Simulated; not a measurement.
Question: The mean radii <r> (bohr) of the occupied orbitals of an atom or ion are listed with their occupations. All-electron calculation, Dirac Kohn-Sham, BLYP, spin-unpolarised, spherical densities, point nucleus. Program: a radial shooting solver on a logarithmic mesh with Libxc functionals.

orbital  occ.      <r>
1s1/2       2  0.01044
2s1/2       2  0.04296
2p1/2       2  0.03382
2p3/2       4  0.04655
3s1/2       2   0.1134
3p1/2       2   0.1055
3p3/2       4   0.1282
3d3/2       4   0.1095
3d5/2       6   0.1158
4s1/2       2   0.2439
4p1/2       2   0.2403
4p3/2       4   0.2823
4d3/2       4   0.2742
4d5/2       6   0.2856
4f5/2       6   0.2655
4f7/2       8   0.2709
5s1/2       2   0.4867
5p1/2       2   0.4977
5p3/2       4   0.5825
5d3/2       4   0.6226
5d5/2       6   0.6492
6s1/2       2    1.025
6p1/2       2    1.113
5f5/2       6   0.7944
6p3/2       4    1.368
5f7/2       8   0.8154
7s1/2       2    2.806
6d3/2       4    2.010
6d5/2       2    2.224

Name the element and its charge. Open shells, if any, fill j = l - 1/2 first.

Answer: Z = 108, hassium, charge 0: Hs in [Rn] 5f14 6d6 7s2. The 1s radius gives Z: for a bare nucleus <r> = (2 gamma + 1)/(2Z) with gamma = sqrt(1 - (Z/c)^2), 0.01033 bohr for Z = 108, and screening makes it slightly larger (0.01044 here). The occupations add up to 108, and the charge is Z minus that.

Cost: the calculation behind this took 0.23 s of wall time on one thread (processor not recorded).
